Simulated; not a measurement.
CH3O (SMILES C=[OH+]), charge +1, singlet, at a GFN2-xTB geometry.

Here is a job for the program.
Input:
```yaml
crystal:
  periodic: [false, false, false]
  atoms:
    - {symbol: O, position_ang: [-0.10364914, -0.12932954, 0.58989088]}
    - {symbol: C, position_ang: [0.11172867, 0.04016533, -0.60083038]}
    - {symbol: H, position_ang: [0.14193939, 1.01608503, -1.10404748]}
    - {symbol: H, position_ang: [0.28838394, -0.85776849, -1.21133073]}
    - {symbol: H, position_ang: [-0.27150229, 0.63532785, 1.20123344]}
basis:
  gaussian:
    orbitals: 6-31G__.json
total_charge: 1
magnetization: {spin_polarized: false}
correlation: {method: mp2}
```
The basis file holds 6-31G** in the JSON format of the Basis Set Exchange.

Q: Predict the MP2 correlation energy from MP2/6-31G**.

A: -0.3021 Eh

Q: What total energy does MP2/6-31G** give?

A: -114.4666 Eh

Q: Predict the number of basis functions from MP2/6-31G**.

A: 45
